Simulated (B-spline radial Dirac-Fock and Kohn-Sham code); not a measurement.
## How the binding energies of Lr⁸⁴⁺ add up

System: Lr⁸⁴⁺, configuration [Ar] 3d1; nuclear rms radius 5.9465 fm (A = 266).

Input of the calculation (task.json; shells as n, l, electrons):

```json
{"items": [{
  "Z": 103,
  "q": 84,
  "cfg": [[1, 0, 2], [2, 0, 2], [2, 1, 6], [3, 0, 2], [3, 1, 6], [3, 2, 1]],
  "A": 266,
  "rrms": 5.9465,
  "do": ["binding"]
}]}
```

Command: `python xray_run.py task.json out`

Level of theory: Dirac-Fock ΔSCF + Breit + QED; a radial B-spline solver. Correlation energy is missing from these numbers. Energies are counted from the vacuum level.

All terms are in eV, carry their sign (relaxation lowers the binding energy) and add up to the binding energy; ⟨r⟩ is the mean radius of the orbital in the initial state.

| subshell | −ε (Koopmans) | relaxation | Gaunt | retardation | QED | binding energy | ⟨r⟩ (bohr) |
| --- | --- | --- | --- | --- | --- | --- | --- |
| K | 162041.8 | -48.74 | -797.04 | 77.78 | -386.65 | 160887.1 | 0.011 |
| L1 | 37952.1 | -11.50 | -102.69 | 8.16 | -70.49 | 37775.6 | 0.047 |
| L2 | 37039.1 | -15.92 | -164.93 | 11.23 | -10.57 | 36858.9 | 0.037 |
| L3 | 30104.8 | -10.49 | -93.84 | 23.24 | -10.70 | 30013.0 | 0.049 |
| M1 | 14768.2 | -1.51 | -25.87 | 2.72 | -18.29 | 14725.2 | 0.118 |
| M2 | 14392.6 | -2.02 | -40.70 | 3.15 | -3.58 | 14349.4 | 0.109 |
| M3 | 12541.9 | -1.30 | -24.11 | 6.90 | -3.70 | ? | 0.127 |
| M4,5 | 11920.1 | -1.69 | -13.27 | 2.75 | 0.13 | 11908.0 | 0.113 |

Question: Which binding energy belongs in the row of M3?

Answer: 12519.7 eV, the sum of the terms in that row (to rounding).

For the deepest level, K (1s), the Breit terms make up -0.447 % of the binding energy, QED -0.240 % and orbital relaxation -0.030 %.

Going to the tabulated ground configuration of the next ion removes an electron from M4,5 (3d), computed at 11908.0 eV. NIST lists 12120 ± 200 eV as the ionisation energy of this species (theoretical), +211.99 eV from the computed value. Where a p, d or f shell is open in either ion the computed value averages over both j values and all terms, while the table refers to the lowest levels; that difference holds spin-orbit splitting (largest in heavy or highly charged ions), term energies where several electrons share open shells, and correlation, and it can reach 10 % or more.
